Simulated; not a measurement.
Results at the PBE0-D4/def2-TZVP geometry: size of the dipole moment (ωB97M-V/def2-TZVPP) 1.27 D; LUMO energy (PBE0/def2-TZVPP) -0.04 eV; HOMO energy (B3LYP/def2-TZVPP) -6.92 eV.

Each molecule was computed in one conformer, which needn't be the lowest.

**Question.** Which molecule gave them?
A. `N#C[Si](F)(Cl)Cl`
B. `C#C[SiH](C)OC`
C. `CO[SiH](Cl)SC`
D. `CO[Si](O)(O)O`

**Answer.** C. The others give `N#C[Si](F)(Cl)Cl`: 2.37, -1.47, -9.88; `CO[Si](O)(O)O`: 0.24, 0.43, -8.05; `C#C[SiH](C)OC`: 0.66, -0.12, -7.83.

B3LYP here is the variant with VWN-RPA as its local correlation; programs differ in this.

Wall times of runs on species here: PBE0-D4/def2-TZVP vibrational analysis (3 runs), 75 s to 3.2 min each. They ran on 3 to 4 threads of Arm Neoverse V2 (where recorded), plus one NVIDIA H100 GPU for one of the runs. Some shared hosts and GPUs; development build.
